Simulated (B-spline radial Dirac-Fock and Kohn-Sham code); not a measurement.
# Hs: photoemission with He II (40.81 eV) photons

System: neutral hassium, [Rn] 5f14 6d6 7s2 (predicted ground configuration).

The run's input, task.json:

```json
{"items": [{
  "Z": 108,
  "q": 0,
  "cfg": [[1, 0, 2], [2, 0, 2], [2, 1, 6], [3, 0, 2], [3, 1, 6], [3, 2, 10], [4, 0, 2], [4, 1, 6], [4, 2, 10], [4, 3, 14], [5, 0, 2], [5, 1, 6], [5, 2, 10], [5, 3, 14], [6, 0, 2], [6, 1, 6], [6, 2, 6], [7, 0, 2]],
  "A": 269,
  "rrms": 5.9666,
  "do": ["binding", "quiet", "photo", "scan"],
  "hv": [21.22, 40.81, 60, 80, 100, 150, 200, 300, 400, 600, 800, 1000, 1253.6, 1486.9, 2000, 2984.4, 4000, 5414.7, 6000, 8047.8, 9251.7, 12000, 15000, 17479.3, 22162.9, 30000, 40000, 59318.2, 80000, 100000, 150000, 200000]
}]}
```

Run with: `python xray_run.py task.json out`

Level of theory: Dirac-Hartree-Slater photoionisation with all multipoles and Dirac-Fock thresholds; a radial atomic solver. The asymmetry parameter β is from the dipole term alone. Kinetic energies are from the vacuum level. Open shells are spread statistically over j, without multiplet splitting.

```
subshell  electrons  binding (eV)  kinetic (eV)  σ (kb)      β
   6d3/2        2.4          9.09         31.72    5220   0.66
   6d5/2        3.6          7.35         33.46    6180   0.96
      7s          2          9.26         31.55     259  -0.04
```

Branching ratios of the spin-orbit partners (statistical value in brackets): 6d 1.18 (1.50).

At such low photon energies correlation between channels can change these cross sections by tens of per cent.

Values without a named source are computed, but for edge energies of neutral atoms, which are taken from tables.
